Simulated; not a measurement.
Reaction (substitution at a C–N bond): CH₃NH₂ + `[F][GaH][SeH]` → `C[Se][GaH][F]` + NH₃

Gas-phase electronic energies from the program, PBE0-D4/def2-TZVP geometries. CBS: MP2 limit from def2 TZ/QZ plus the TZ coupled-cluster correction, frozen cores. This one scheme is used for every species. Functionals use def2-TZVPP. For Ga, Se outer-core shells are correlated without core-valence functions, which leaves a few kJ/mol of doubt a bond. Scalar relativity is left out up to krypton. One conformer a species, not always the lowest.

```
        level  ΔE (kcal/mol)  difference from CCSD(T)/CBS
  LDA (SPW92)           -7.7                          1.7
       B97M-V           -8.6                          0.8
      PBE0-D4           -8.4                          1.0
   r2SCANh-D4           -8.8                          0.6
     BHLYP-D4           -8.1                          1.3
     PBE-QIDH           -8.4                          1.0
      LC-ωPBE           -6.9                          2.5
 MP2/def2-SVP           -5.1                          4.3
HF/def2-QZVPP           -5.1                          4.3
MP2/CBS(def2)          -10.6                         -1.2
  CCSD(T)/CBS           -9.4                            0
```

Largest T1 diagnostic among the species: 0.012.

The D4 term adds −1.4 kcal/mol with B3LYP and −0.7 kcal/mol with PBE0; it sums over pairs of atoms, weighted by their polarisabilities, and B3LYP, whose exchange is more repulsive, gets the larger term. Leaving LDA and LC-ωPBE aside and taking each functional with its dispersion term where it has one, the values, not all of them listed here, spread over 1.8 kcal/mol, from BLYP-D4 to CAM-B3LYP-D4. In def2-TZVPP, CCSD(T) changes the Hartree–Fock value by −3.7 kcal/mol (the triples alone add −0.7 kcal/mol) and MP2 changes it by −5.0 kcal/mol.

B3LYP here is the variant with VWN-RPA as its local correlation; programs differ in this.

CCSD(T)/CBS has its own doubt, a few kJ/mol and more with outer-core shells, so smaller differences from it don't rank the levels.

Wall-clock times of runs on species here (4 to 8 atoms): BLYP-D4/def2-TZVPP single point (4 runs), 0.46 to 2.1 s each on 2 to 4 threads; CAM-B3LYP-D4/def2-TZVPP single point (4 runs), 0.56 to 4.2 s each on 2 to 4 threads; CCSD(T)/def2-TZVPP single point (4 runs), 1.6 s to 2.9 min each on 2 to 4 threads, plus one NVIDIA H100 GPU for one of the runs; PBE0-D4/def2-TZVP vibrational analysis (4 runs), 7.5 s to 2.2 min each on 2 to 4 threads. The processor was AMD EPYC 7R13 (where recorded). Some hosts and some GPUs were shared with other jobs. The program was a development build.
